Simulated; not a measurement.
The numbers below are computed, except where a source is named.
All-electron atom: the niobium ion Nb2+ in [Kr] 4d3.

Level of theory: scalar-relativistic Kohn-Sham, BLYP, spin-polarised, spherical densities, finite nucleus; open shells are filled with parallel spins first (spin-orbit coupling, left out, can overturn this in heavy ions); Fermi nuclear charge, rms radius 4.324 fm (a radial shooting solver on a logarithmic mesh with Libxc functionals).

Energy parts (eV):
part                       energy
total                 -103930.603
kinetic                107013.500
electron-nucleus      -249696.505
Hartree                 41984.943
exchange-correlation    -3232.541

Orbitals (lengths in bohr, moments of r in powers of bohr; <r^-3> diverges for s and p1/2; r(90%) holds 90 % of the orbital's charge):
| orbital | occ. | eigenvalue (eV) | r(90%) | <r^-3> | <r> |
|---|---|---|---|---|---|
| 1s up | 1 | -18829.17 | 0.0646 | - | 0.03609 |
| 1s down | 1 | -18829.18 | 0.0646 | - | 0.03609 |
| 2s up | 1 | -2648.894 | 0.244 | - | 0.1581 |
| 2s down | 1 | -2648.596 | 0.244 | - | 0.1580 |
| 2p up | 3 | -2367.432 | 0.224 | 2347 | 0.1377 |
| 2p down | 3 | -2367.210 | 0.224 | 2348 | 0.1377 |
| 3s up | 1 | -456.2076 | 0.656 | - | 0.4434 |
| 3s down | 1 | -456.0428 | 0.656 | - | 0.4434 |
| 3p up | 3 | -364.2473 | 0.675 | 384.2 | 0.4460 |
| 3p down | 3 | -364.0640 | 0.675 | 384.0 | 0.4459 |
| 3d up | 5 | -213.8577 | 0.695 | 50.53 | 0.4331 |
| 3d down | 5 | -213.5770 | 0.694 | 50.52 | 0.4330 |
| 4s up | 1 | -76.3738 | 1.69 | - | 1.156 |
| 4s down | 1 | -74.6705 | 1.68 | - | 1.151 |
| 4p up | 3 | -52.4103 | 1.92 | 52.80 | 1.293 |
| 4p down | 3 | -50.5282 | 1.91 | 53.77 | 1.288 |
| 4d up | 3 | -19.7450 | 2.90 | 3.582 | 1.849 |
| 4d down | 0 | -17.8704 | 3.02 | 3.491 | 1.897 |
| 5s up | 0 | -17.4129 | 4.33 | - | 3.004 |
| 5p up | 0 | -12.5104 | 5.20 | 6.850 | 3.590 |

The highest occupied level is 4d up at -19.745 eV. The density falls to 0.001 e/bohr^3 at r = 3.63 bohr. The spin density at the nucleus is -2.161 e/bohr^3 (1s -0.013, 2s -0.507, 3s 0.315, 4s -1.955).

Cost: the calculation behind this needed 0.28 s on one thread (processor not recorded).
